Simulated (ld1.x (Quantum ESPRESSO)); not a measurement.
Building the PAW potential for radium (Ra) (PBE, scalar-relativistic).

ld1.x (Quantum ESPRESSO) 7.5 input, shortened:

```
&input
   title='Ra', zed=88., rel=1, dft='PBE', iswitch=3,
   config='[Rn] 6d0 7s1.75 7p0'
 /
 &inputp
   pseudotype=3, lpaw=.true., tm=.true., lloc=-1, rcloc=3.20,
   nlcc=.true., new_core_ps=.true.,
   which_augfun='PSQ', rmatch_augfun_nc=.true.
 /
6
6S  1  0   2.00   0.00  2.10  2.80  0.0
7S  2  0   1.75   0.00  2.10  2.80  0.0
6P  2  1   6.00   0.00  2.70  3.25  0.0
7P  3  1   0.00   0.00  2.70  3.25  0.0
6D  3  2   0.00   0.00  2.90  3.80  0.0
6D  3  2   0.00   1.25  2.90  3.80  0.0
 &test
   configts(1)='6s2 6p6 6d0 7s1.75 7p0'
 /
```

All-electron outer shells of the reference configuration (PBE, scalar-relativistic, ld1.x):

| shell | level (eV) | outermost node (bohr) | outermost maximum (bohr) |
| --- | --- | --- | --- |
| 5p | -160.95 | 0.43 | 0.77 |
| 5d | -70.53 | 0.46 | 0.88 |
| 6s | -36.29 | 0.86 | 1.53 |
| 6p | -17.89 | 0.98 | 1.84 |
| 7s | -4.33 | 2.00 | 4.00 |
| 6d | -2.43 | 1.22 | 2.96 |
| 7p | -1.86 | 2.55 | 5.53 |

(1) Is the overlap operator S = 1 + Σ q|β⟩⟨β| positive definite (Bessel basis up to 400 Ry)?

(2) Tests: 6s2 6p6 6d0 7s2 7p0; 6s2 6p6 6d0 7s1 7p0; 6s2 6p6 6d0 7s0 7p0; 6s2 6p6 6d0.5 7s1.5 7p0; 6s2 6p6 6d0 7s1 7p1; 6s2 6p6 6d1 7s1 7p0; 6s2 6p6 6d0 7s1.5 7p0. Which has the largest error in its energy relative to the reference configuration, and how large is it?

Results:

(1) No: its lowest eigenvalue is -1.181, in the p channel, so the generalised eigenproblem breaks down once the basis is large enough.

(2) 6s2 6p6 6d0 7s0 7p0, with -9.6 meV (all-electron minus pseudo) on +14.64 eV.

The ghost test of this file was not conclusive. Its overlap operator is not positive definite in a basis up to 400 Ry (lowest eigenvalue p -1.18, d -0.10), so the file is unfit for use: the generalised eigenproblem breaks down once the basis is large enough, and its test numbers describe a broken file.

The run behind this took 4.2 s on one thread (processor not recorded).
